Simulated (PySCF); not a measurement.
B(H)3(OH2) (BH5O), SMILES B.O (of its parts, which are bonded in the computed structure), neutral, multiplicity 1. Coordinates come from a B3LYP-D3(BJ)/def2-TZVP optimisation.

These are B3LYP-D3(BJ)/def2-TZVP (PySCF) values and carry that method's errors.

Harmonic wavenumbers (cm⁻¹): 163, 438, 588, 635, 932, 1008, 1184, 1193, 1195, 1627, 2478, 2547, 2577, 3747, 3842. Rotational constants (GHz): 87.26, 17.61, 17.11; symmetry number 1.

Q: Work out the zero-point energy and the ideal-gas rigid-rotor harmonic-oscillator thermochemistry at 298.15 K and 1 atm.

A: ZPE = ½ Σ hcν = ½ × 24153 cm⁻¹ = 144.47 kJ/mol. H − E(el) = 157.91 kJ/mol. Entropy in J/(mol K): translation 151.91, rotation 83.85, vibration 19.07, total 254.84. G − E(el) = 81.93 kJ/mol. Cp = 61.73 J/(mol K).
